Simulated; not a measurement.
Charge is removed step by step from the 5s1/2 level of the antimony ion Sb2+, starting from [Kr] 4d10 5s2 5p1. Calculated with a radial shooting solver on a logarithmic mesh with Libxc functionals: Dirac Kohn-Sham, PBE, spin-unpolarised, spherical densities, point nucleus; open shells fill j = l - 1/2 first. At the starting occupation the eigenvalue is -29.293 eV. Estimate the energy to remove one whole electron from this level, the eigenvalue at the end, and how far E(n) bends from a straight line.

Answer. Delta-SCF 34.397 eV; final eigenvalue -39.597 eV; the deviation from the straight line is -1.288 eV at 0.5 electron removed, the largest on the grid computed. Slater's transition state (half an electron removed) gives 34.374 eV. Integrating minus the eigenvalue over the occupation (Janak's theorem) gives 34.397 eV. The mean slope of the eigenvalue, de/dn, is 10.3 eV per electron.

Timing: 5 timed runs behind this needed 0.15 s of wall time each, on one thread (processor not recorded).
